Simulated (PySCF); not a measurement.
Delta-SCF ions had no search for a lower state. Excitations are Tamm–Dancoff values on a coarser integration grid. The basis has no diffuse functions, so Rydberg states are missing or too high.

Cartesian coordinates (Å):
SMILES: O=S1(=O)c2c(cccc2)C=C1
```xyz
17

O      2.0140    -1.5749     1.7452
S      1.7761    -1.2059     0.3558
O      2.1265    -2.1340    -0.7116
C      2.4549     0.4099     0.0191
C      1.4862     1.3000    -0.2278
C      0.1219     0.7516    -0.1655
C     -1.0857     1.4130    -0.3713
C     -2.2793     0.6934    -0.2621
C     -2.2721    -0.6668     0.0478
C     -1.0640    -1.3418     0.2567
C      0.1032    -0.6124     0.1441
H      3.5354     0.5506     0.0365
H      1.6703     2.3516    -0.4588
H     -1.0987     2.4782    -0.6143
H     -3.2314     1.2042    -0.4220
H     -3.2158    -1.2106     0.1283
H     -1.0416    -2.4062     0.4999
```
Charge 0, spin multiplicity 1.

**Question.** What is the computed vertical electron affinity (Delta-SCF), LUMO and brightest of the four lowest singlets (TDA) (ωB97X-D3(BJ)/def2-TZVP // PBE0-D3(BJ)/def2-SVP in PySCF)?

**Answer.** 
The vertical electron affinity (Delta-SCF) comes out as 0.53 eV and the LUMO is -0.24 eV. The brightest of the four lowest singlets (TDA) is 6.43 eV.
